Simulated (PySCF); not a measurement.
NICS in isomers of C7H11PS.

NICS = −σ at a ghost point: NICS(0) at the centroid of the ring atoms, NICS(1) 1 Å to either side along the normal of their mean plane, zz for the tensor component along that normal. Level: GIAO PBE0/pcSseg-1 (PySCF, non-relativistic, gas phase) on the GFN2-xTB geometries, one conformer each. Atom numbers follow the mapped SMILES.

**Question.** Order these rings by mean NICS(1)zz, lowest (most negative) first (ppm).
A. ring C3–C4–C5–P6–C9 in `[CH2:1]=[CH:2][C:3]1=[CH:4][CH2:5][P@@:6]([CH3:7])(=[S:8])[CH2:9]1`
B. ring C2–S3–C4–P5–C6 in `[CH3:1][c:2]1[s:3][cH:4][p:5][c:6]1[CH:7]([CH3:8])[CH3:9]`
C. ring C2–C3–C4–P5–C8–C9 in `[CH3:1][C@H:2]1[CH:3]=[CH:4][P@@:5]([CH3:6])(=[S:7])[CH:8]=[CH:9]1`
D. ring C3–C4–P5–C7 in `[CH2:1]=[CH:2][C@@H:3]1[CH2:4][P@@H:5](=[S:6])[C@@H:7]1[CH:8]=[CH2:9]`
E. ring P4–C5–C6–S7–C8–C9 in `[CH3:1][C:2]#[C:3][P:4]1[CH2:5][CH2:6][S:7][CH2:8][CH2:9]1`
F. ring C2–C3–P4 in `[CH3:1][C:2]1=[CH:3][P@:4]1(=[S:5])[CH:6]1[CH2:7][CH2:8][CH2:9]1`
G. ring C2–C3–P4–C5–S9 in `[CH3:1][c:2]1[cH:3][p:4][c:5]([CH:6]([CH3:7])[CH3:8])[s:9]1`

**Answer.** B (-23.4), G (-21.0), F (-12.6), A (-1.6), C (0.2), D (2.8), E (4.6).

```json
{"SMILES": "Cc1scpc1C(C)C", "ring": "5-membered ring with P and S; formal bonds all aromatic", "NICS(0)": "-10.7", "NICS(1)": "-10.8", "NICS(1)zz": "-23.4", "HOMA": "0.71", "rms pucker (Å)": "0.00", "ring atoms with four or more neighbours": "0"}
{"SMILES": "Cc1cpc(C(C)C)s1", "ring": "5-membered ring with P and S; formal bonds all aromatic", "NICS(0)": "-9.8", "NICS(1)": "-9.9", "NICS(1)zz": "-21.0", "HOMA": "0.71", "rms pucker (Å)": "0.00", "ring atoms with four or more neighbours": "0"}
{"SMILES": "CC1=C[P@]1(=S)C1CCC1", "ring": "3-membered ring with P; formal bonds 1 double, 2 single", "NICS(0)": "-18.2", "NICS(1)": "-8.0", "NICS(1)zz": "-12.6", "HOMA": "–", "rms pucker (Å)": "0.00", "ring atoms with four or more neighbours": "1"}
{"SMILES": "C=CC1=CC[P@@](C)(=S)C1", "ring": "5-membered ring with P; formal bonds 1 double, 4 single", "NICS(0)": "-2.9", "NICS(1)": "-3.3", "NICS(1)zz": "-1.6", "HOMA": "–", "rms pucker (Å)": "0.13", "ring atoms with four or more neighbours": "3"}
{"SMILES": "C[C@H]1C=C[P@@](C)(=S)C=C1", "ring": "6-membered ring with P; formal bonds 2 double, 4 single", "NICS(0)": "0.3", "NICS(1)": "-1.8", "NICS(1)zz": "0.2", "HOMA": "–", "rms pucker (Å)": "0.18", "ring atoms with four or more neighbours": "2"}
{"SMILES": "C=C[C@@H]1C[P@@H](=S)[C@@H]1C=C", "ring": "4-membered ring with P; formal bonds all single", "NICS(0)": "-2.8", "NICS(1)": "-1.5", "NICS(1)zz": "2.8", "HOMA": "–", "rms pucker (Å)": "0.12", "ring atoms with four or more neighbours": "4"}
{"SMILES": "CC#CP1CCSCC1", "ring": "6-membered ring with P and S; formal bonds all single", "NICS(0)": "-3.4", "NICS(1)": "-2.4", "NICS(1)zz": "4.6", "HOMA": "–", "rms pucker (Å)": "0.32", "ring atoms with four or more neighbours": "4"}
```

NICS(0) gives another order. The isotropic NICS(1) gives another order. HOMA uses Krygowski's 1993 parameters; it is left out where a ring has a four-coordinate atom, a triple bond, no multiple bond or a kind of bond without parameters. NICS(1) and NICS(1)zz are means over the two faces.

Run times: 7 timed runs behind this (PBE0/pcSseg-1 NMR shielding; inputs of 20 atoms) took 37 s to 2.2 min of wall time each (median 47 s), on one thread of various Arm Neoverse and Intel Xeon processors (where recorded). Some machines were shared with other jobs.
